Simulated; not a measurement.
Cost and result for the atomization energy of C₂H₇BSi (`[SiH3]B1CC1`) (11 atoms, 11 bonds).

```xyz
11

Si    1.427    0.565   -1.217
B    -0.013   -0.052   -0.001
C    -0.854   -1.142    0.670
C    -1.116    0.321    0.998
H     2.449    1.287   -0.407
H     2.111   -0.521   -1.967
H     0.859    1.528   -2.203
H    -0.400   -1.767    1.434
H    -1.594   -1.678    0.081
H    -0.837    0.685    1.983
H    -2.033    0.774    0.630
```

The species carries charge 0 and has multiplicity 1. The geometry is a stationary point of PBE0-D4/def2-TZVP. Program: an electronic-structure code. All runs use 2 threads of an Arm Neoverse V1 on a shared host. Times are those of one run each, without the atoms' runs, and a repeat can differ threefold. Electronic energies, without spin–orbit coupling; frozen cores. CCSD(T)/CBS adds CCSD(T) − MP2 in def2-TZVPP to the MP2 limit, and its time is that of the two runs behind it. T1 = 0.012. B3LYP takes the VWN-RPA correlation (the form of Gaussian; ORCA's B3LYP/G). HSE06 is the plane-wave form, built on full-range PBE exchange.

CCSD(T)/CBS is a level of theory with its own doubt, some kJ/mol a heavy atom from the limit and from the frozen cores, so smaller differences don't rank the functionals.

```
                            level  functions  wall time
  PBE-D4/def2-TZVPP (with forces)        233      3.8 s
                 CCSD(T)/def2-SVP         95      4.3 s
              BHLYP-D4/def2-TZVPP        233      4.3 s
              HSE06-D4/def2-TZVPP        233      4.6 s
B3LYP-D4/def2-TZVPP (with forces)        233        7 s
            r2SCANh-D4/def2-TZVPP        233      7.5 s
                B2PLYP/def2-TZVPP        233      7.5 s
              PBE-QIDH/def2-TZVPP        233        8 s
               ωB97X-V/def2-TZVPP        233       12 s
                B97M-V/def2-TZVPP        233       14 s
                   MP2/def2-QZVPP        451       32 s
               CCSD(T)/def2-TZVPP        233    8.3 min
                CCSD(T)/CBS(def2)          –    8.8 min
```

Question: What atomization energy does each give, and how far from CCSD(T)/CBS? (Estimate.)

Answer: The calculation gave: 
```json
{"level": "PBE-D4/def2-TZVPP (with forces)", "atomization (kJ/mol)": "3984.9", "difference from CCSD(T)/CBS": "73.4", "per bond": "6.7"}
{"level": "CCSD(T)/def2-SVP", "atomization (kJ/mol)": "3742.7", "difference from CCSD(T)/CBS": "-168.8", "per bond": "-15.3"}
{"level": "BHLYP-D4/def2-TZVPP", "atomization (kJ/mol)": "3866.2", "difference from CCSD(T)/CBS": "-45.3", "per bond": "-4.1"}
{"level": "HSE06-D4/def2-TZVPP", "atomization (kJ/mol)": "3954.8", "difference from CCSD(T)/CBS": "43.3", "per bond": "3.9"}
{"level": "B3LYP-D4/def2-TZVPP (with forces)", "atomization (kJ/mol)": "3935.9", "difference from CCSD(T)/CBS": "24.4", "per bond": "2.2"}
{"level": "r2SCANh-D4/def2-TZVPP", "atomization (kJ/mol)": "3940.9", "difference from CCSD(T)/CBS": "29.4", "per bond": "2.7"}
{"level": "B2PLYP/def2-TZVPP", "atomization (kJ/mol)": "3888.9", "difference from CCSD(T)/CBS": "-22.6", "per bond": "-2.0"}
{"level": "PBE-QIDH/def2-TZVPP", "atomization (kJ/mol)": "3923.4", "difference from CCSD(T)/CBS": "11.9", "per bond": "1.1"}
{"level": "ωB97X-V/def2-TZVPP", "atomization (kJ/mol)": "3949.1", "difference from CCSD(T)/CBS": "37.6", "per bond": "3.4"}
{"level": "B97M-V/def2-TZVPP", "atomization (kJ/mol)": "3966.6", "difference from CCSD(T)/CBS": "55.1", "per bond": "5.0"}
{"level": "MP2/def2-QZVPP", "atomization (kJ/mol)": "3906.2", "difference from CCSD(T)/CBS": "-5.3", "per bond": "-0.5"}
{"level": "CCSD(T)/def2-TZVPP", "atomization (kJ/mol)": "3825.6", "difference from CCSD(T)/CBS": "-85.9", "per bond": "-7.8"}
{"level": "CCSD(T)/CBS(def2)", "atomization (kJ/mol)": "3911.5", "difference from CCSD(T)/CBS": "0.0", "per bond": "0.0"}
```

In def2-TZVPP, CCSD(T) changes the Hartree–Fock value by +826.5 kJ/mol (the triples alone add +43.4 kJ/mol) and MP2 changes it by +856.5 kJ/mol; breaking electron pairs costs correlation energy, which Hartree–Fock lacks. From r2SCAN to r2SCAN0 (25 % exact exchange), in def2-TZVPP and without D4, the atomization energy moves by −33.5 kJ/mol: exact exchange takes away binding that semilocal exchange gives to molecules. Leaving LDA and LC-ωPBE aside and taking each functional with its dispersion term where it has one, the values spread over 118.7 kJ/mol, from BHLYP-D4 to PBE-D4. LDA lies +464.4 kJ/mol from PBE without D4, its usual overbinding.
